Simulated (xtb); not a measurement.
imidazole (C₃H₄N₂), SMILES c1c[nH]cn1. All values are semi-empirical tight-binding results from xtb (GFN2-xTB unless named), good for trends rather than for accurate numbers. Geometry: GFN2-xTB.

```json
{
 "point_group_as_xtb_finds_it": "Cs",
 "orbital_gap": "4.71 eV",
 "dipole_moment": "3.87 D",
 "zero_point_energy": "43.4 kcal/mol",
 "G − E(el) at 298.15 K (modified RRHO)": "26.9 kcal/mol",
 "static polarisability (D4 model)": "49.8 bohr³",
 "solvation energy, GFN2-xTB/ALPB(water)": "-5.5 kcal/mol",
 "solvation energy, GFN2-xTB/ALPB(acetonitrile)": "-5.4 kcal/mol"
}
```

Computed IR lines (harmonic; lines under 4 % of the strongest left out, lines within 3 cm⁻¹ merged):
ν (cm⁻¹): 573 (m), 622 (vs), 762 (w), 801 (w), 838 (w), 874 (w), 888 (w), 1061 (m), 1074 (m), 1168 (w), 1216 (m), 1345 (m), 1450 (vs), 1527 (s), 3170 (m), 3186 (m), 3467 (w) (against the strongest line: vs over 80 %, s over 45 %, m over 15 %, w over 4 %, vw less)
